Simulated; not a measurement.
Reactions of `CCC(O)CC`.

Isolated molecules relaxed with PBE0-D4/def2-TZVP; ΔE leaves out vibrations. CCSD(T)/CBS is the MP2 limit (def2-TZVPP, def2-QZVPP) plus CCSD(T) − MP2 in def2-TZVPP, frozen cores. This one scheme is used for every species. Functionals use def2-TZVPP. Elements past krypton have def2 core potentials. For Sb, Se outer-core shells are correlated without core-valence functions, which leaves a few kJ/mol of doubt a bond. Scalar relativity is left out up to krypton. Each species was taken in one conformer, which may not be the lowest.

```tsv
reaction	PBE-D4 (eV)	r2SCAN-D4 (eV)	CCSD/CBS(def2) (eV)	CCSD(T)/CBS(def2) (eV)
`CCC(O)CC` + `[F][AlH][SH]` → `C[S][AlH][F]` + `CCC(C)O`	0.16	0.19	0.21	0.20
`CCC(O)CC` → `CCC(C)CO`	0.12	0.13	0.11	0.11
`CCC(O)CC` + `BN` → `BNCC` + `CCCO`	0.35	0.39	0.38	0.40
`CCC(O)CC` + `[CH3][SbH][OH]` → `CC[O][SbH][CH3]` + `CCCO`	0.53	0.57	0.58	0.59
`CCC(O)CC` + `C#CCO` → `C#CCOCC` + `CCCO`	0.40	0.41	0.44	0.45
`CCC(O)CC` + `O[SiH2]N[SiH2]Cl` → `CO[SiH2]N[SiH2]Cl` + `CCC(C)O`	0.51	0.52	0.55	0.56
`CCC(O)CC` + `C[Se][SiH2]O` → `CO[SiH2][Se]C` + `CCC(C)O`	0.47	0.48	0.51	0.51
`CCC(O)CC` + HCl → `CCC(O)Cl` + `CC`	-0.04	-0.03	0.09	0.08
`CCC(O)CC` + `N=C(O)F` → `C/N=C(/O)F` + `CCC(C)O`	0.26	0.28	0.30	0.30
`CCC(O)CC` + CH₄ → `CCC(C)CC` + H₂O	-0.15	-0.11	-0.25	-0.26
```

Largest T1 diagnostic: 0.013, for `[CH3][SbH][OH]`.

Wall-clock times of runs on species here (2 to 20 atoms): PBE-D4/def2-TZVPP single point (24 runs), 0.25 to 6 s each on 2 to 4 threads, plus one NVIDIA H100 GPU for 6 of the runs; PBE0-D4/def2-TZVP vibrational analysis (16 runs), 0.8 s to 3.2 min each on 2 to 4 threads. They ran on various AMD EPYC, Arm Neoverse and Intel Xeon processors (where recorded). Some hosts and some GPUs were shared, and the program was a development build.
